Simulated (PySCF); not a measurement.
**A survey of $^{29}$Si NMR shifts**

- shielding tensors at PBE0/pcSseg-1 (GIAO)
- coordinates at the GFN2-xTB level
- run in PySCF
- no solvent model, one computed conformer, non-relativistic Hamiltonian, rapidly exchanging positions averaged

Shieldings were converted by a linear fit to measured shifts: $^{29}$Si (scatter 8.9 ppm rms, 25.8 ppm with the 6 outliers that the fit left out vs TMS, solution or neat liquid). A few per cent of atoms miss by over 2 rms, more outside the fitted compound classes.

(1) Give the $^{29}$Si shifts of `Fc1cccc(P[SiH3])c1`, `Fc1ccc(P[SiH3])cc1`, `Fc1ccccc1P[SiH3]`.

(2) Match the shifts -12.6, -61.7, -70.1 ppm to `C[Si](C)(C)c1occp1`, `O=CC/C([SiH3])=C/C(F)(F)F`, `Cc1cpc([SiH3])cc1F`.

Results:

(1) 
```json
{"compound": "Fc1cccc(P[SiH3])c1", "environment": "silicon bonded to P, 3 H", "δ (ppm)": "-66.5"}
{"compound": "Fc1ccc(P[SiH3])cc1", "environment": "silicon bonded to P, 3 H", "δ (ppm)": "-65.1"}
{"compound": "Fc1ccccc1P[SiH3]", "environment": "silicon bonded to P, 3 H", "δ (ppm)": "-71.9"}
```

(2) -12.6: C[Si](C)(C)c1occp1 (silicon bonded to 4 C); -61.7: Cc1cpc([SiH3])cc1F (silicon bonded to C, 3 H); -70.1: O=CC/C([SiH3])=C/C(F)(F)F (silicon bonded to C, 3 H).

Time and hardware: 6 timed runs behind this (PBE0/pcSseg-1 NMR shielding; inputs of 17 to 20 atoms) took 43 s to 2.5 min of wall time each (median 76 s), on one thread of Arm Neoverse N1 or Arm Neoverse V1 (where recorded). Some hosts were shared with other jobs.
